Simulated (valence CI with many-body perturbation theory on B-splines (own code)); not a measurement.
E1 line list for W3+

Computed by valence CI with perturbative core correlation (CI+MBPT): three valence electrons over a frozen Dirac-Fock core [Xe] 4f14, radial functions for each j: 9 s, 9 p, 10 d, 8 f, 5 g, 3 h, 1 i, with the one-electron correlation potential Σ1, the two-electron term Σ2, the three-electron term Σ3, Breit, model QED; selected CI, second order for the rest, scaled by the run's own slope (own B-spline code, finite nucleus).

Against 53 firmly paired measured levels this calculation errs by 1247 cm⁻¹ on average and by 2882 at most. With 11 doubtful pairs counted in, the figures over all 64 are 1259 and 2882. The measured levels come from a selection out of J. Phys. B 45, 035001 (2012).

Lines 151 to 200 of 237 in falling wavelength, among levels below 116356 cm⁻¹, chosen from the strongest by gf and those to the six lowest levels. Wavelengths and rates use the calculated energies, and at a given line strength a rate goes as λ⁻³, so a wrong wavelength makes a wrong rate. Electric multipoles are in the length gauge with retardation, E1 and E2 with the static RPA response of the core. Weak lines are less certain than strong ones. Lines between different terms over intervals too small for the method are left out, as are lines whose strength nearly cancels. Where a level lies close to another of its J and parity, the split of strength between their lines is uncertain. The highest levels of a list are the least certain.

Where both levels of a line are paired with measured ones, from J. Phys. B 45, 035001 (2012), the wavelength that these give stands beside the calculated one, and Miss is how far the calculated wavelength lies from it. The measured values were transcribed from the pages of the source, so a misread entry can't be ruled out. A question mark means that the comparison is doubtful, for a reason given below the table.

Names give the largest LS component (configuration and term), which can be under half, so a name can repeat, a term be missing and a line seem to break the LS rules; names also repeat where a configuration has a term twice. Letters in brackets count levels of one name in rising energy.

```tsv
λ vac (Å)	λ from measured levels	Miss (%)	Upper	Lower	A (s⁻¹)	S (a.u.) with core polarisation	S without
1088	1098	-0.96	5d2.6p 2S°_1/2	5d3 4P_3/2 [a]	1.00e+09	1.27e+00	1.53e+00
1084	1098	-1.3	5d2.6p 4F°_7/2	5d3 4F_9/2	3.33e+07	1.68e-01	2.15e-01
1084	1099	-1.4	5d2.6p 4F°_5/2 [a]	5d3 4F_5/2	5.83e+08	2.20e+00	2.64e+00
1083	1095	-1.1 ?	5d2.6p 4S°_3/2	5d3 4P_3/2 [b]	5.70e+08	1.43e+00	1.69e+00
1083	1093	-0.98	5d2.6p 2G°_7/2 [a]	5d3 2G_7/2	8.29e+08	4.15e+00	4.88e+00
1081	1093	-1.0	5d2.6p 4S°_3/2	5d3 2P_1/2	3.58e+08	8.93e-01	1.07e+00
1081	1093	-1.1	5d2.6p 2F°_5/2 [a]	5d3 2G_7/2	3.65e+08	1.36e+00	1.57e+00
1074	1088	-1.2	5d2.6p 4D°_1/2 [b]	5d3 4P_1/2	5.62e+08	6.88e-01	8.02e-01
1074	1085	-1.0	5d2.6p 4D°_3/2 [b]	5d3 4P_1/2	1.71e+08	4.17e-01	4.86e-01
1072	1088	-1.4 ?	5d2.6p 4F°_5/2 [b]	5d3 4F_7/2	4.22e+07	1.54e-01	1.66e-01
1068	1084	-1.4	5d2.6p 4G°_9/2 [a]	5d3 4F_7/2	1.91e+08	1.15e+00	1.37e+00
1068	1075	-0.71	5d2.6p 4D°_5/2 [a]	5d3 4P_3/2 [a]	1.86e+06	6.69e-03	4.56e-03
1067	1079	-1.1	5d2.6p 4S°_3/2	5d3 4P_5/2	2.66e+08	6.37e-01	7.25e-01
1057	1070	-1.2	5d2.6p 4D°_1/2 [b]	5d3 4P_3/2 [a]	1.74e+07	2.02e-02	2.10e-02
1057	1068	-1.1	5d2.6p 2F°_7/2 [a]	5d3 4F_9/2	1.15e+09	5.36e+00	6.30e+00
1056	1067	-0.98	5d2.6p 4D°_3/2 [b]	5d3 4P_3/2 [a]	4.24e+08	9.87e-01	1.18e+00
1055	1068	-1.2 ?	5d2.6p 2F°_7/2 [b]	5d3 2G_7/2	1.16e+08	5.37e-01	6.60e-01
1055	1069	-1.3	5d2.6p 4F°_7/2	5d3 4F_7/2	9.26e+08	4.29e+00	5.10e+00
1053	1060	-0.71 ?	5d2.6p 2G°_7/2 [b]	5d3 4P_5/2	1.16e+08	5.32e-01	6.21e-01
1050	1063	-1.3	5d2.6p 2H°_9/2	5d3 2H_9/2	8.99e+08	5.13e+00	6.15e+00
1048	1060	-1.1 ?	5d2.6p 2P°_1/2	5d3 4P_3/2 [b]	5.64e+08	6.41e-01	7.63e-01
1047	1058	-1.1 ?	5d2.6p 2P°_1/2	5d3 2P_1/2	8.63e+08	9.77e-01	1.13e+00
1045	1058	-1.2	5d2.6p 4F°_5/2 [a]	5d3 4F_3/2	8.45e+07	2.85e-01	3.41e-01
1041	1052	-1.0 ?	5d2.6p 4D°_5/2 [b]	5d3 4P_3/2 [b]	1.66e+08	5.55e-01	6.60e-01
1039	1049	-1.0 ?	5d2.6p 2G°_7/2 [b]	5d3 2H_9/2	1.96e+09	8.68e+00	1.02e+01
1037	1048	-1.1	5d2.6p 2F°_5/2 [b]	5d3 2G_7/2	1.39e+09	4.60e+00	5.44e+00
1036	1051	-1.4 ?	5d2.6p 4F°_5/2 [b]	5d3 4F_5/2	5.81e+08	1.91e+00	2.24e+00
1030	1039	-0.90 ?	5d2.6p 2G°_7/2 [b]	5d3 2G_7/2	1.08e+08	4.65e-01	5.87e-01
1029	1042	-1.2 ?	5d2.6p 4G°_9/2 [b]	5d3 4F_9/2	7.24e+08	3.89e+00	4.58e+00
1029	1040	-1.1	5d2.6p 2F°_7/2 [a]	5d3 4F_7/2	6.18e+07	2.66e-01	2.94e-01
1028	1036	-0.76	5d2.6p 2F°_5/2 [a]	5d3 4P_3/2 [a]	1.30e+08	4.17e-01	5.04e-01
1024	1038	-1.3	5d2.6p 4P°_3/2	5d3 4P_5/2	8.36e+08	1.77e+00	2.06e+00
1023	1037	-1.3	5d2.6p 4D°_5/2 [a]	5d3 4F_7/2	1.65e+09	5.23e+00	6.17e+00
1023	1032	-0.85 ?	5d2.6p 2D°_3/2	5d3 4F_5/2	3.25e+08	6.88e-01	7.83e-01
1020	1033	-1.3	5d2.6p 4F°_7/2	5d3 4F_5/2	5.92e+07	2.48e-01	3.00e-01
1019	1029	-0.97	5d2.6p 4D°_3/2 [c]	5d3 4P_1/2	2.45e+07	5.13e-02	6.04e-02
1017	1038	-2.0 ?	5d2.6p 4D°_3/2 [a]	5d3 4F_5/2	9.83e+08	2.04e+00	2.43e+00
1014	1026	-1.1	5d2.6p 2G°_7/2 [a]	5d3 4F_9/2	2.13e+06	8.79e-03	9.58e-03
1009	1019	-0.99	5d2.6p 4S°_3/2	5d3 4P_1/2	6.63e+07	1.35e-01	1.58e-01
1004	1017	-1.2 ?	5d2.6p 4D°_5/2 [b]	5d3 2G_7/2	1.91e+08	5.73e-01	6.71e-01
1004	1013	-0.93	5d2.6p 4D°_3/2 [c]	5d3 4P_3/2 [a]	2.08e+06	4.15e-03	4.85e-03
1002	1015	-1.2 ?	5d2.6p 4G°_9/2 [b]	5d3 4F_7/2	2.34e+06	1.16e-02	1.27e-02
1001	1016	-1.4	5d2.6p 4D°_1/2 [a]	5d3 4F_3/2	1.68e+09	1.66e+00	1.99e+00
1000	1013	-1.3 ?	5d2.6p 4F°_5/2 [b]	5d3 4F_3/2	5.92e+07	1.76e-01	2.10e-01
995.6	1007	-1.1	5d2.6p 2F°_7/2 [a]	5d3 4F_5/2	4.03e+05	1.57e-03	1.87e-03
993.9	1003	-0.95	5d2.6p 4S°_3/2	5d3 4P_3/2 [a]	1.14e+06	2.22e-03	2.28e-03
990.8	1003	-1.2	5d2.6p 4D°_5/2 [a]	5d3 4F_5/2	1.99e+07	5.73e-02	7.45e-02
990.4	1004	-1.3 ?	5d2.6p 2F°_7/2 [b]	5d3 4F_9/2	5.42e+08	2.08e+00	2.43e+00
988.6	1001	-1.2	5d2.6p 4G°_11/2	5d3 4F_9/2	1.29e+08	7.41e-01	8.58e-01
988.5	1000	-1.2	5d2.6p 2G°_7/2 [a]	5d3 4F_7/2	1.98e+08	7.54e-01	8.72e-01
```

Over the 33 lines with a measured wavelength and no question mark the mean size of the miss is 1.1 %, the median 1.1 % and the largest 1.4 %. With the 17 doubtful ones counted in, the figures over all 50 are 1.1 %, 1.1 % and 2.0 %.

Doubtful pairings, in cm⁻¹ above the measured ground level. Weight is the share of the computed level that has the source's configuration and term, or its configuration where the label shows no term; it is summed over the four largest components and can fall short. A dash means that none of the four has the name.

```tsv
Level	Label in the source	Measured	Computed	Difference	Weight %	Doubt
5d3 4P_3/2 [b]	5d3 2D	18519.0	18984.1	+465	40	the computed level leads with another term
5d2.6p 4F°_5/2 [b]	5d2(3P) 6p 4D°	98691.8	99959.1	+1267	–	the computed level leads with another term
5d2.6p 2D°_3/2	5d2(3F) 6p 2D°	100449.9	101201.2	+751	51	several other levels of its configuration are doubtful pairs
5d2.6p 4D°_3/2 [a]	5d2(1D) 6p 2D°	99867.2	101757.9	+1891	10	the computed level leads with another term; another computed level of its J and parity would differ by only +1334
5d2.6p 4G°_9/2 [b]	5d2(3F) 6p 4F°	105263.4	106429.2	+1166	22	the computed level leads with another term
5d2.6p 2F°_7/2 [b]	5d2(1G) 6p 2G°	108872.0	110216.2	+1344	–	the computed level leads with another term
5d2.6p 2G°_7/2 [b]	5d2(3F) 6p 4D°	111515.2	112591.5	+1076	27	the computed level leads with another term
5d2.6p 2P°_1/2	5d2(3P) 6p 4P°	112861.2	114396.7	+1536	35	the computed level leads with another term
5d2.6p 4D°_5/2 [b]	5d2(3F) 6p 2D°	113621.0	115052.8	+1432	27	the computed level leads with another term
```

The run behind this took 3.1 min of wall time on one thread of Intel Xeon at 2.3 GHz. The host was shared with other jobs.
